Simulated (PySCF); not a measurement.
Radial density of Po⁴⁰⁺ (polonium, charge +40)

UHF, [Kr] 4d8, high-spin 3F determinant. All numbers are calculated (PySCF 2.14, the non-relativistic Hamiltonian (point nucleus), in an uncontracted even-tempered set (18 s from 4.3 bohr⁻², ratio 2.5; 12 p from 5.6 bohr⁻², ratio 2.5; 9 d from 5.6 bohr⁻², ratio 2.5; 4 f from 27 bohr⁻², ratio 2.7; 3 g from 41 bohr⁻², ratio 2.7)).

```csv
r (bohr),4πr²ρ (e/bohr),4πr²(ρα − ρβ)
0.000256,0.3368,0.0000
0.000431,0.9253,0.0000
0.000725,2.492,0.0000
0.00122,6.489,0.0000
0.00205,15.97,-0.0001
0.00345,35.74,-0.0001
0.00580,68.34,-0.0002
0.00976,101.3,0.0001
0.0164,106.4,0.0058
0.0276,103.7,0.0733
0.0464,147.4,0.5980
0.0781,134.9,2.3523
0.131,140.6,1.9008
0.221,70.72,1.1584
0.372,62.54,7.2501
0.625,6.589,0.7289
1.05,0.01700,0.0022
```

A non-relativistic calculation at this Z misses sizeable relativistic shifts. Spin-orbit coupling is strong in this species (close to jj coupling), so the high-spin LS determinant is a model state, not a physical level.
